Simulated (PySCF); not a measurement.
# How methods differ on the ionisation energy of Cf⁵³⁺

Cf⁵³⁺ [Kr] 4d9 (2D) → Cf⁵⁴⁺ [Kr] 4d8 (3F), as a difference of total energies. Calculation: PySCF 2.14, in an even-tempered Gaussian basis (18 s from 7.2 bohr⁻², ratio 2.5; 14 p from 9.3 bohr⁻², ratio 2.5; 9 d from 9.3 bohr⁻², ratio 2.5; 4 f from 46 bohr⁻², ratio 2.7; 3 g from 68 bohr⁻², ratio 2.7); scalar relativity by spin-free X2C-1e. Correlated levels: outer shells: [Ar] 3d10 frozen; virtual orbitals above 40 to 60 times the deepest correlated orbital energy dropped. The calculations carry no spin-orbit coupling.

| method | ionisation energy (eV) |
| --- | --- |
| UHF | 3291.5 |
| MP2 (outer shells) | 3292.0 |
| SCS-MP2 (outer shells) | 3291.9 |
| CCSD (outer shells) | 3292.0 |
| CCSD(T) (outer shells) | 3292.0 |

Spin-orbit coupling is strong in these open shells (close to jj coupling). The scalar numbers leave it out and a first-order estimate fails, so it can dominate the gap to the real levels.

Breit and QED terms and the two-electron picture change are absent.

For comparison: 3261 ± 5 eV (theoretical estimate listed by NIST; NIST Atomic Spectra Database, ionization energies).
